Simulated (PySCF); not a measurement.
## Exercise with solution: oscillator strength and radiative lifetime

Al2(mu-OMe)2(OH)4 (C2H10Al2O6), SMILES C[O][Al]([OH])[OH].C[O][Al]([OH])[OH] (of the two monomers; the molecule is their bridged dimer), neutral, multiplicity 1.

The structure is a stationary point at PBE0-D3(BJ)/def2-SVP. The isomer is the one that the SMILES or the coordinates give; other isomers of the formula were not compared. The values are those of a single conformer.

PySCF with TDA-LC-ωPBE/def2-SVP puts the first singlet state with f over 0.02 at 8.59 eV (vertical), with the transition dipole (-0.547, 0.732, -0.275) in atomic units.

### Question
Find the oscillator strength, the wavelength and the radiative lifetime that this transition would have in vacuum if emission retraced absorption.

### Answer

|μ|² = 0.9107 au, so |μ| = 2.43 D. ΔE = 8.59/27.211 = 0.3157 hartree. f = (2/3) ΔE |μ|² = 0.192 (the program prints 0.192).
λ = 1239.84/8.59 = 144 nm; ν = 69283 cm⁻¹.
Einstein's coefficient A = 0.6670 ν² f s⁻¹ (ν in cm⁻¹) = 6.1e8 s⁻¹, so τ = 1/A = 1.6 ns. This state is S4; the lower singlets have f = 0.000, 0.002, 0.000. The figure is the radiative limit of this one transition; relaxation, internal conversion, crossing to triplets and a medium change what is measured.
